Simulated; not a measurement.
```yaml
crystal:
  periodic: [false, false, false]
  atoms:
    - {symbol: Hf, position_ang: [-0.106349, -0.646797, 0.944932]}
    - {symbol: C, position_ang: [-0.068524, -0.764398, 3.175922]}
    - {symbol: H, position_ang: [0.849917, -1.264805, 3.539003]}
    - {symbol: H, position_ang: [-0.928942, -1.331785, 3.577964]}
    - {symbol: H, position_ang: [-0.094484, 0.236683, 3.650742]}
    - {symbol: C, position_ang: [2.095058, -0.045127, 0.712189]}
    - {symbol: H, position_ang: [2.451986, 0.478672, -0.194365]}
    - {symbol: H, position_ang: [2.655222, -1.003216, 0.749885]}
    - {symbol: H, position_ang: [2.469592, 0.536835, 1.578450]}
    - {symbol: O, position_ang: [-2.024165, -0.116940, 0.634243]}
    - {symbol: C, position_ang: [-2.603285, 1.135974, 0.552857]}
    - {symbol: C, position_ang: [-1.603581, 2.090116, -0.080339]}
    - {symbol: O, position_ang: [-0.322932, 1.731411, 0.468220]}
    - {symbol: C, position_ang: [0.656208, 2.750412, 0.313991]}
    - {symbol: H, position_ang: [-2.877073, 1.513301, 1.561626]}
    - {symbol: H, position_ang: [-3.532924, 1.132067, -0.052878]}
    - {symbol: H, position_ang: [-1.820861, 3.147711, 0.153586]}
    - {symbol: H, position_ang: [-1.559067, 1.971669, -1.181171]}
    - {symbol: H, position_ang: [0.838800, 2.960435, -0.756054]}
    - {symbol: H, position_ang: [0.315222, 3.675437, 0.809209]}
    - {symbol: H, position_ang: [1.581298, 2.394111, 0.777739]}
    - {symbol: O, position_ang: [-0.078116, -2.561608, 0.448801]}
    - {symbol: C, position_ang: [-0.299647, -3.127432, -0.801560]}
    - {symbol: C, position_ang: [0.422197, -2.300166, -1.852013]}
    - {symbol: O, position_ang: [0.086663, -0.937611, -1.583978]}
    - {symbol: C, position_ang: [0.680044, -0.024398, -2.481380]}
    - {symbol: H, position_ang: [-1.383930, -3.153604, -1.037556]}
    - {symbol: H, position_ang: [0.073159, -4.169819, -0.847382]}
    - {symbol: H, position_ang: [0.112865, -2.571706, -2.880069]}
    - {symbol: H, position_ang: [1.520593, -2.420797, -1.764013]}
    - {symbol: H, position_ang: [1.780332, -0.129490, -2.490263]}
    - {symbol: H, position_ang: [0.292314, -0.172606, -3.506013]}
    - {symbol: H, position_ang: [0.422441, 0.987503, -2.140323]}
basis:
  gaussian: {orbitals: def2-TZVP}
magnetization: {spin_polarized: true, initial_magnetization: 2}
hamiltonian: {xc: pbe0, dispersion: d4}
scf: {omitted_lower_state_checks: [starts]}
output: {orbitals: {seedname: orbitals}}
```

```sh
$ dft run in.yaml --threads 4 --pin off --events-out ev --progress --plain --max-ram 6963MiB
```

Does this run fit into the memory that it is given?

No. It has 532 basis functions, and the program plans for 9 GiB where 7 GiB are given.

Timing: the PBE0-D4/def2-TZVP single point behind this (33 atoms in its input) lasted 23 s of wall time on 4 threads of Arm Neoverse V1. The host was shared, and the program was a development build.
